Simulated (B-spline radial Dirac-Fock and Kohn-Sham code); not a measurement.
Level of theory: ΔSCF Dirac-Fock with Breit, self-energy and vacuum polarisation, finite nucleus, configuration average; a B-spline atomic structure program. Free neutral atoms.

Question: Order these X-ray lines by photon energy, lowest first.
A. Np Lβ2
B. Zn Kβ3
C. Po Lβ3
D. Hg Lβ5
E. Rn Lβ6
F. Ru Kα1

Answer: B (9566.5 eV), D (12277.2 eV), E (13512.7 eV), C (13635.6 eV), A (16834.5 eV), F (19277.8 eV).

Values without a named source are computed, but for edge energies of neutral atoms, which are taken from tables.
